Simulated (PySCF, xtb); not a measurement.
C4H6O3, SMILES O1C(C=O)(C)OC1. Other conformers were not sampled.

Harmonic wavenumbers (cm⁻¹) from xtb 6.7.1 with GFN2-xTB at its own minimum, in rising order: 44, 129, 136, 235, 265, 344, 435, 494, 737, 877, 886, 933, 973, 1069, 1075, 1081, 1112, 1126, 1175, 1204, 1267, 1342, 1378, 1448, 1454, 1494, 1813, 2804, 2871, 2910, 3051, 3055, 3058.

Q: What does PySCF with B3LYP-D3(BJ)/def2-SVP give at its own minimum? (An estimate is asked for; the answer gives what the named calculation found.)

A: 56, 143, 200, 261, 318, 392, 450, 508, 757, 881, 923, 962, 978, 1006, 1092, 1110, 1134, 1148, 1225, 1277, 1384, 1391, 1413, 1444, 1449, 1551, 1865, 2910, 2987, 3038, 3056, 3149, 3159. Paired by order, the mean absolute difference is 45 cm⁻¹ and the zero-point energies are 60.4 and 62.4 kcal/mol.
